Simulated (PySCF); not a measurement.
## How the electrostatic solvation energy scales with the dielectric constant

System: HFMg, singlet, at a GFN2-xTB geometry (such geometries of metal compounds can be far from the true shape). Level: HF/def2-SVPD run with PySCF. Sums are taken with unrounded values, so a last digit can differ.

IEF-PCM at a fixed geometry gives E(solvent) - E(gas) = -16.72 kcal/mol in acetonitrile (ε = 35.688). Other solvents: chloroform (ε = 4.7113), toluene (ε = 2.3741).

Question: Estimate the other solvents by scaling with f(ε) = (ε - 1)/(2ε + 1) (Onsager, for a dipole).

Answer: f = 0.4793 for acetonitrile; each estimate is -16.72 × f(ε)/0.4793.
| solvent | f(ε) | estimate (kcal/mol) | IEF-PCM run (kcal/mol) |
|---|---|---|---|
| chloroform | 0.3561 | -12.42 | -12.23 |
| toluene | 0.2390 | -8.34 | -8.10 |
The scaling leaves out higher multipoles, the cavity's shape and the solute's polarisation. Cavity and dispersion terms are in neither column.
